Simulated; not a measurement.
Species: Fl. Configuration: [Rn] 5f14 6d10 7s2 7p2 (a chosen configuration; the ground configuration is not known). Method: scalar-relativistic Kohn-Sham, PBEsol, spin-polarised, spherical densities, point nucleus; open shells are filled with parallel spins first (spin-orbit coupling, left out, can overturn this in heavy ions); computed with a radial shooting solver on a logarithmic mesh with Libxc functionals.

Radial electron density D(r) = 4 pi r^2 rho(r):

r (bohr),D(r) (e/bohr),spin D(r)
0.001168,92.01,-0.000194
0.001371,104.5,-0.000209
0.001609,117.7,-0.000219
0.001888,131.3,-0.000221
0.002233,145.4,-0.000207
0.002621,157.9,-0.000170
0.003076,168.9,-0.0000999
0.003609,177.4,0.0000179
0.00427,182.7,0.000213
0.005011,183.7,0.000493
0.00588,180.5,0.000893
0.0069,173.6,0.00144
0.008162,163.9,0.00222
0.009579,155.2,0.00316
0.01124,150.2,0.00428
0.01319,152.4,0.00552
0.0156,164.8,0.00675
0.01831,185.5,0.00756
0.02149,210.4,0.00763
0.02522,231.7,0.00654
0.02983,241.0,0.00395
0.03501,233.0,0.000519
0.04108,213.0,-0.00263
0.04821,194.0,-0.00365
0.05703,191.4,-0.000836
0.06692,209.4,0.00490
0.07853,233.2,0.00995
0.09216,239.2,0.00975
0.109,214.7,0.00346
0.1279,179.9,-0.00126
0.1501,164.4,0.00326
0.1762,176.2,0.0139
0.2084,188.3,0.0157
0.2446,168.2,0.00403
0.287,123.4,-0.000809
0.3368,86.98,0.0177
0.3984,77.26,0.0365
0.4676,80.35,0.0183
0.5487,75.02,-0.0115
0.6439,59.35,0.00904
0.7617,42.37,0.0800
0.8939,31.48,0.103
1.049,24.42,0.0306
1.231,18.72,-0.0654
1.456,13.37,-0.0480
1.709,9.124,0.136
2.005,5.883,0.410
2.353,3.603,0.644
2.784,2.070,0.743
3.267,1.205,0.685
3.834,0.6978,0.529
4.499,0.3884,0.345
5.322,0.1898,0.182
6.245,0.08336,0.0823
7.329,0.03094,0.0308
8.6,0.009321,0.00931
10.17,0.001994,0.00199
11.94,0.0003339,0.000334

D(r) has 5 maxima, at r = 0.00481, 0.0298, 0.0878, 0.207, 0.475 bohr, and minima at 0.0117, 0.0535, 0.150, 0.392 bohr, inside which lie 1.77, 10.44, 30.25, 62.88 electrons.

Time and hardware: the run behind this needed 0.59 s on one thread (processor not recorded).
